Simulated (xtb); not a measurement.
cobalt atom (Co), quartet (GFN1-xTB fills it as 3d8 4s1, with the d electrons spread evenly over the five d orbitals; the real atom's ground state is 3d7 4s2).

Input for xtb:
```
$ xtb mol.xyz --gfn 1 --uhf 3 --grad --json

# file mol.xyz
1

Co     0.00000000     0.00000000     0.00000000
```

Question: What is the computed total energy (GFN1-xTB run with xtb)?

Answer: -3.1958 Eh
